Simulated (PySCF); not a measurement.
Z-matrix (Å, degrees):
```
Si
H 1 1.4863
H 1 1.4895 2 108.71
H 1 1.4897 2 108.77 3 118.03
C 1 1.8081 2 109.31 3 -120.98
H 5 1.0784 1 157.60 2 -175.57
```
Charge 0, spin multiplicity 3.

### Question
What is the computed total energy, dipole moment and highest occupied spin orbital (PBE0-D3(BJ)/def2-TZVP (PySCF))?

### Answer

```json
{
 "total_energy": "-329.7125 Ha",
 "dipole_moment": "0.54 D",
 "highest_occupied_spin_orbital": "-7.25 eV"
}
```
